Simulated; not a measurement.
Results of a calculation; reference values are marked as such.
V, 23 electrons, occupied as [Ar] 3d3 4s2 (the NIST ground configuration). Code: a radial shooting solver on a logarithmic mesh with Libxc functionals. Model: non-relativistic Kohn-Sham, RPBE, spin-polarised, spherical densities, point nucleus; open shells are filled with parallel spins first.

Radial electron density D(r) = 4 pi r^2 rho(r):

r (bohr)  D(r) (e/bohr)   spin D(r)
0.004293          1.557   0.0000157
0.005681          2.557   0.0000253
0.007456          4.060   0.0000392
0.009787          6.285   0.0000577
0.01285           9.410   0.0000781
0.01686           13.49   0.0000893
0.02213           18.28   0.0000607
0.02929           23.15  -0.0000842
0.03844           26.51   -0.000475
0.05045           27.17    -0.00131
0.06623           24.87    -0.00266
0.08693           21.58    -0.00380
0.1141            20.91    -0.00114
0.1498            24.65      0.0163
0.1982            29.25      0.0774
0.2601            27.66       0.227
0.3414            18.89       0.528
0.4481            10.59        1.01
0.5882            9.417        1.59
0.7721            11.63        2.01
1.022             10.24        2.00
1.341             5.832        1.57
1.76              2.535        1.00
2.31              1.303       0.528
3.032            0.8957       0.203
3.98             0.5143      0.0330
5.266            0.1830    -0.00938
6.912           0.04111    -0.00656
9.073          0.004532    -0.00131
11.91         0.0002029  -0.0000847

D(r) has 3 maxima, at r = 0.0466, 0.216, 0.823 bohr, and minima at 0.104, 0.534 bohr, inside which lie 2.14, 10.50 electrons.

Timing: the calculation behind this took 0.19 s of wall time on one thread (processor not recorded).
